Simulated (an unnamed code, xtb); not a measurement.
## C4H2N2S: which of two isomers lies lower

Structure X: `N#Cc1cncs1`, a singlet. Structure Y: `N#Cc1cnsc1`, a singlet. Both are isolated molecules in the gas phase, relaxed with B3LYP-D3(BJ)/def2-SVP.

Quicker runs give these differences E(Y) − E(X): GFN2-xTB +0.103 eV; HF/STO-3G +0.176 eV (at GFN2-xTB geometries); r2SCAN-D4/def2-SVP +0.235 eV (at GFN2-xTB geometries).

Q: Estimate E(Y) − E(X) at the level CCSD(T)/def2-SVP + ΔMP2/def2-TZVPP.

A: Too close to call at this level: CCSD(T)/def2-SVP + ΔMP2/def2-TZVPP gives E(Y) − E(X) = +0.040 eV.

How the difference moves with the method:

| level | geometry | E(Y) − E(X) (eV) | departure from the last row (eV) | job, with rough time for the two |
| --- | --- | --- | --- | --- |
| GFN2-xTB | GFN2-xTB | +0.103 | +0.063 | optimisation |
| HF/STO-3G | GFN2-xTB | +0.176 | +0.136 | single point, 0.44 s |
| r2SCAN-D4/def2-SVP | GFN2-xTB | +0.235 | +0.195 | single point, 2.8 s |
| B3LYP-D3(BJ)/def2-SVP | B3LYP-D3(BJ)/def2-SVP | +0.206 | +0.166 | optimisation, 37 s |
| HF/def2-SVP | B3LYP-D3(BJ)/def2-SVP | +0.225 | +0.185 | part of the CCSD(T) run |
| MP2/def2-SVP | B3LYP-D3(BJ)/def2-SVP | +0.199 | +0.159 | part of the CCSD(T) run |
| CCSD(T)/def2-SVP | B3LYP-D3(BJ)/def2-SVP | +0.205 | +0.165 | single point |
| CCSD(T)/def2-SVP + ΔMP2/def2-TZVPP | B3LYP-D3(BJ)/def2-SVP | +0.040 |  | single point, 38 s |

As drawn, Y has 1 C∷C, 1 N∷S in place of 1 C∷N, 1 C∷S (∷ is an aromatic bond).

The largest departure from CCSD(T)/def2-SVP + ΔMP2/def2-TZVPP is that of r2SCAN-D4/def2-SVP, 0.195 eV. The last row adds to CCSD(T) the change of the MP2 difference between the two basis sets, here −0.165 eV, a large step that makes the value less sure.

With thermal terms from frequencies at re-optimised GFN2-xTB minima (ideal gas, soft modes damped towards free rotors, one conformer each, 298.15 K, 1 atm): the zero-point term adds −0.001 eV; ΔH is +0.038 and ΔG +0.041 eV.

The correlated steps freeze 11 core orbitals. Run with the unnamed code, xtb 6.7.1; the last row on 2 threads of Intel(R) Xeon(R) Platinum 8488C (Sapphire Rapids) on a shared host.
